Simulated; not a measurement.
`[F][GeH]1[CH2][O]1` + HCl → `[Cl][GeH]1[CH2][O]1` + H–F at 298.15 K and 1 bar (ligand exchange at a Ge–F bond).

Computed with an electronic-structure code on PBE0-D4/def2-TZVP structures; ΔE is electronic, products minus reactants. CCSD(T)/CBS is the MP2 limit (def2-TZVPP, def2-QZVPP) plus CCSD(T) − MP2 in def2-TZVPP, frozen cores. This one scheme is used for every species. For Ge outer-core shells are correlated without core-valence functions, which leaves a few kJ/mol of doubt a bond. Scalar relativity is left out up to krypton.

```tsv
species	CCSD(T)/CBS energy (Eh)	H − E (kJ/mol)	S (J/(mol·K))
`[F][GeH]1[CH2][O]1`	-2290.91779	120.5	301.5
HCl	-460.38127	26.6	186.8
`[Cl][GeH]1[CH2][O]1`	-2650.91159	118.9	313.3
H–F	-100.39570	33.5	173.6
```

H − E and S are ideal-gas, rigid-rotor, harmonic terms from PBE0-D4/def2-TZVP, for one conformer and one mirror image of each species. 1 Eh = 2625.50 kJ/mol, R = 8.31446 J/(mol·K).

Task: By hand: ΔE, ΔH, ΔS and ΔG.

Result: ΔE = (-2650.91159) + (-100.39570) − (-2290.91779) − (-460.38127) = -0.00823 Eh = -21.6 kJ/mol. Δ(H − E) = 118.9 + 33.5 − 120.5 − 26.6 = 5.3, so ΔH = -16.3 kJ/mol. ΔS = 313.3 + 173.6 − 301.5 − 186.8 = -1.4 J/(mol·K). ΔG = -16.3 − 298.15 × (-1.4)/1000 = -15.9 kJ/mol.

Task: By hand: the equilibrium constant, and the temperature at which ΔG would vanish if ΔH and ΔS stayed fixed.

Result: log₁₀ K = −ΔG/(RT ln 10) = 2.8. ΔG = 0 at ΔH/ΔS = 11643 K, far beyond where these terms or the molecules hold.

The number of gas molecules stays the same, so ΔS is small and ΔH decides. A doubt of 5 kJ/mol in ΔE shifts log₁₀ K by 0.9 here. Other conformers and mirror images would add mixing entropy, several J/(mol·K) or more a flexible species. These are equilibria of isolated gas molecules and say nothing of rates. Largest T1 diagnostic: 0.014 (customary marks: 0.02 for closed shells, 0.045 for open ones).

Wall-clock times of runs on species here (2 to 7 atoms): CCSD(T)/def2-QZVPP single point (2 runs), 0.75 to 0.95 s each; PBE0-D4/def2-TZVPP single point (4 runs), 0.15 to 3.1 s each; PBE0-D4/def2-TZVP relaxation (4 runs), 0.65 to 32 s each; MP2/def2-QZVPP single point (2 runs), 9.5 to 19 s each; CCSD(T)/def2-TZVPP single point (4 runs), 0.25 to 94 s each; PBE0-D4/def2-TZVP vibrational analysis (4 runs), 1.2 s to 1.8 min each. They ran on 2 threads of AMD EPYC 9R45 or Arm Neoverse V1 (where recorded). Some hosts were shared, and the program was a development build.
